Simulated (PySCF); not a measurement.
Precursor series Ti NH2-CH3. Gas-phase values, no solvent. One relaxed conformer stands for each flexible species; it need not be the lowest.

Quantity: redistribution energy (mixed species minus the weighted end members), in kJ/mol.

Case: 3 of 4 NH2 replaced by CH3: [Ti(NH2)(CH3)3]. The other species in the difference include [Ti(NH2)4] (neutral, multiplicity 1). Geometry of [Ti(NH2)(CH3)3] (neutral, multiplicity 1, Å):

```xyz
16

Ti    -0.3195     0.1949     0.0401
N      0.9270    -1.0463     0.6885
H      0.7783    -2.0593     0.6304
H      1.8285    -0.8608     1.1401
C     -0.7135    -0.2572    -1.9625
H      0.1918    -0.0838    -2.5776
H     -1.5236     0.4110    -2.3202
H     -1.0355    -1.3086    -2.0910
C      0.2491     2.1898     0.2521
H      1.2233     2.2756     0.7746
H     -0.5171     2.7374     0.8375
H      0.3389     2.6613    -0.7476
C     -2.1376    -0.1576     1.0099
H     -2.0520     0.1229     2.0788
H     -2.4460    -1.2185     0.9443
H     -2.9174     0.4729     0.5356
```

Task: Give the redistribution energy (mixed species minus the weighted end members) at the level TPSSh-D3(BJ)/def2-TZVP // TPSS-D3(BJ)/def2-SVP (PySCF).

Result: -3.52 kJ/mol.
